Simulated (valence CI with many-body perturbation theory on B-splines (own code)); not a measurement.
## Rf54+: M1 decay

Calculated by relativistic CI+MBPT: four valence electrons over a frozen Dirac-Fock core [Kr] 4d10, radial functions for each j: 7 s, 7 p, 7 d, 7 f, 4 g, 2 h, with the one-electron correlation potential Σ1, the two-electron term Σ2, the three-electron term Σ3, Breit, model QED; selected CI, second order for the rest, scaled by the run's own slope (own B-spline code, finite nucleus).

The last digits are not significant, and no measured levels were compared; by estimate large intervals hold to a few tenths of a per cent, small ones and those within an open d or f shell to about a per cent. The list stops below the first excitations out of the core. The start configuration was taken from a lighter ion of the sequence.

Lines 51 to 100 of 120 in falling wavelength, among levels below 2420400 cm⁻¹, chosen from the decays that carry over 1 % of a level's rate. Wavelengths and rates use the calculated energies. S is in atomic units (e²a₀⁴ for E2 and M2, e²a₀⁶ for E3), for M1 in squared Bohr magnetons. Weak lines are less certain than strong ones. Lines between different terms over intervals too small for the method are left out, as are lines whose strength nearly cancels.

Levels are named by their leading jj configuration (3d3/2^4 stands for four electrons in 3d with j = 3/2), which in mixed levels can hold well under half, so a name can repeat and another be missing. Letters in brackets count levels of one name in rising energy.

| λ vac (Å) | Upper | Lower | Type | A (s⁻¹) | S (a.u.) |
| --- | --- | --- | --- | --- | --- |
| 502.0 | (4f5/2^3 4f7/2) J=5 [a] | (4f5/2^4) J=4 | M1 | 2.77e+05 | 1.43e+01 |
| 500.7 | (4f5/2^2 4f7/2^2) J=7 [a] | (4f5/2^3 4f7/2) J=7 | M1 | 1.03e+05 | 7.21e+00 |
| 489.2 | (4f5/2^3 4f7/2) J=3 [a] | (4f5/2^4) J=2 | M1 | 9.52e+03 | 2.89e-01 |
| 489.1 | (4f5/2^2 4f7/2^2) J=3 [a] | (4f5/2^3 4f7/2) J=2 [b] | M1 | 2.14e+04 | 6.50e-01 |
| 484.3 | (4f5/2^2 4f7/2^2) J=8 [a] | (4f5/2^3 4f7/2) J=8 | M1 | 1.64e+05 | 1.18e+01 |
| 482.1 | (4f5/2^2 4f7/2^2) J=7 [a] | (4f5/2^3 4f7/2) J=6 [a] | M1 | 1.64e+05 | 1.02e+01 |
| 480.7 | (4f5/2^2 4f7/2^2) J=4 [b] | (4f5/2^3 4f7/2) J=5 [b] | M1 | 1.99e+04 | 7.38e-01 |
| 480.4 | (4f5/2^3 4f7/2) J=2 [a] | (4f5/2^4) J=2 | M1 | 1.20e+05 | 2.48e+00 |
| 472.6 | (4f5/2^2 4f7/2^2) J=8 [a] | (4f5/2^3 4f7/2) J=7 | M1 | 7.66e+04 | 5.10e+00 |
| 470.3 | (4f5/2^3 4f7/2) J=5 [c] | (4f5/2^3 4f7/2) J=5 [a] | M1 | 2.67e+03 | 1.13e-01 |
| 467.7 | (4f5/2^2 4f7/2^2) J=2 [a] | (4f5/2^3 4f7/2) J=3 [b] | M1 | 8.66e+04 | 1.64e+00 |
| 465.4 | (4f5/2^2 4f7/2^2) J=1 [a] | (4f5/2^3 4f7/2) J=2 [b] | M1 | 1.36e+05 | 1.53e+00 |
| 464.4 | (4f5/2^3 4f7/2) J=3 [b] | (4f5/2^4) J=2 | M1 | 2.68e+05 | 6.98e+00 |
| 462.9 | (4f5/2^2 4f7/2^2) J=4 [a] | (4f5/2^3 4f7/2) J=3 [a] | M1 | 1.16e+05 | 3.84e+00 |
| 460.3 | (4f5/2^2 4f7/2^2) J=5 [b] | (4f5/2^3 4f7/2) J=5 [b] | M1 | 1.02e+05 | 4.05e+00 |
| 459.9 | (4f5/2^2 4f7/2^2) J=3 [a] | (4f5/2^3 4f7/2) J=3 [b] | M1 | 1.19e+04 | 2.99e-01 |
| 458.7 | (4f5/2^2 4f7/2^2) J=2 [b] | (4f5/2^3 4f7/2) J=2 [b] | M1 | 2.11e+05 | 3.77e+00 |
| 458.2 | (4f5/2^2 4f7/2^2) J=6 [b] | (4f5/2^3 4f7/2) J=5 [b] | M1 | 7.00e+04 | 3.25e+00 |
| 445.2 | (4f5/2^2 4f7/2^2) J=3 [a] | (4f5/2^3 4f7/2) J=2 [a] | M1 | 2.19e+05 | 5.01e+00 |
| 445.0 | (4f5/2^2 4f7/2^2) J=2 [a] | (4f5/2^3 4f7/2) J=3 [a] | M1 | 7.72e+04 | 1.26e+00 |
| 442.5 | (4f5/2^2 4f7/2^2) J=4 [c] | (4f5/2^3 4f7/2) J=5 [b] | M1 | 5.66e+03 | 1.64e-01 |
| 438.0 | (4f5/2^3 4f7/2) J=2 [b] | (4f5/2^4) J=2 | M1 | 4.41e+04 | 6.86e-01 |
| 438.0 | (4f5/2^2 4f7/2^2) J=3 [a] | (4f5/2^3 4f7/2) J=3 [a] | M1 | 1.17e+05 | 2.55e+00 |
| 436.9 | (4f5/2^2 4f7/2^2) J=6 [a] | (4f5/2^3 4f7/2) J=5 [a] | M1 | 4.67e+05 | 1.88e+01 |
| 436.5 | (4f5/2^2 4f7/2^2) J=5 [a] | (4f5/2^3 4f7/2) J=6 [a] | M1 | 1.39e+04 | 4.72e-01 |
| 435.1 | (4f5/2^3 4f7/2) J=4 [a] | (4f5/2^4) J=4 | M1 | 2.19e+05 | 6.02e+00 |
| 432.9 | (4f5/2^2 4f7/2^2) J=2 [b] | (4f5/2^3 4f7/2) J=3 [b] | M1 | 3.20e+04 | 4.82e-01 |
| 419.9 | (4f5/2^2 4f7/2^2) J=2 [b] | (4f5/2^3 4f7/2) J=2 [a] | M1 | 9.93e+04 | 1.36e+00 |
| 417.7 | (4f5/2^2 4f7/2^2) J=2 [a] | (4f5/2^3 4f7/2) J=1 [a] | M1 | 2.53e+05 | 3.41e+00 |
| 417.3 | (4f5/2^2 4f7/2^2) J=2 [c] | (4f5/2^3 4f7/2) J=2 [b] | M1 | 2.73e+04 | 3.67e-01 |
| 415.0 | (4f5/2^2 4f7/2^2) J=9 | (4f5/2^3 4f7/2) J=8 | M1 | 1.78e+05 | 8.95e+00 |
| 414.1 | (4f5/2^2 4f7/2^2) J=4 [b] | (4f5/2^3 4f7/2) J=3 [b] | M1 | 9.16e+04 | 2.17e+00 |
| 410.1 | (4f5/2^2 4f7/2^2) J=4 [a] | (4f5/2^3 4f7/2) J=4 [a] | M1 | 3.02e+05 | 6.95e+00 |
| 405.3 | (4f5/2^2 4f7/2^2) J=5 [a] | (4f5/2^3 4f7/2) J=4 [a] | M1 | 2.44e+05 | 6.62e+00 |
| 400.7 | (4f5/2^2 4f7/2^2) J=3 [b] | (4f5/2^3 4f7/2) J=2 [b] | M1 | 3.62e+04 | 6.05e-01 |
| 398.4 | (4f5/2^2 4f7/2^2) J=8 [b] | (4f5/2^3 4f7/2) J=7 | M1 | 8.64e+04 | 3.44e+00 |
| 396.2 | (4f5/2^2 4f7/2^2) J=4 [b] | (4f5/2^3 4f7/2) J=3 [a] | M1 | 6.77e+04 | 1.41e+00 |
| 395.8 | (4f5/2^2 4f7/2^2) J=2 [c] | (4f5/2^3 4f7/2) J=3 [b] | M1 | 7.80e+04 | 8.96e-01 |
| 394.6 | (4f5/2^2 4f7/2^2) J=1 [a] | (4f5/2^3 4f7/2) J=1 [a] | M1 | 1.41e+05 | 9.62e-01 |
| 390.4 | (4f5/2^2 4f7/2^2) J=3 [a] | (4f5/2^3 4f7/2) J=4 [a] | M1 | 1.60e+04 | 2.46e-01 |
| 388.1 | (4f5/2^3 4f7/2) J=3 [a] | (4f5/2^4) J=4 | M1 | 8.04e+04 | 1.22e+00 |
| 385.4 | (4f5/2^2 4f7/2^2) J=4 [c] | (4f5/2^3 4f7/2) J=3 [b] | M1 | 3.01e+05 | 5.75e+00 |
| 384.9 | (4f5/2^2 4f7/2^2) J=2 [c] | (4f5/2^3 4f7/2) J=2 [a] | M1 | 1.20e+05 | 1.27e+00 |
| 380.9 | (4f5/2^2 4f7/2^2) J=3 [b] | (4f5/2^3 4f7/2) J=3 [b] | M1 | 3.13e+04 | 4.49e-01 |
| 379.5 | (4f5/2^2 4f7/2^2) J=2 [c] | (4f5/2^3 4f7/2) J=3 [a] | M1 | 1.15e+05 | 1.17e+00 |
| 377.3 | (4f5/2^2 4f7/2^2) J=6 [b] | (4f5/2^3 4f7/2) J=7 | M1 | 4.09e+03 | 1.06e-01 |
| 372.4 | (4f5/2^3 4f7/2) J=3 [b] | (4f5/2^4) J=4 | M1 | 1.46e+04 | 1.96e-01 |
| 370.8 | (4f5/2^2 4f7/2^2) J=3 [b] | (4f5/2^3 4f7/2) J=2 [a] | M1 | 3.89e+04 | 5.14e-01 |
| 369.9 | (4f5/2^2 4f7/2^2) J=4 [c] | (4f5/2^3 4f7/2) J=3 [a] | M1 | 1.81e+04 | 3.05e-01 |
| 368.0 | (4f5/2^2 4f7/2^2) J=5 [b] | (4f5/2^3 4f7/2) J=6 [a] | M1 | 6.91e+04 | 1.40e+00 |

Cost: the run behind this took 2.3 min on one thread of Intel Xeon at 2.3 GHz. The host was shared with other jobs, which can slow a run.
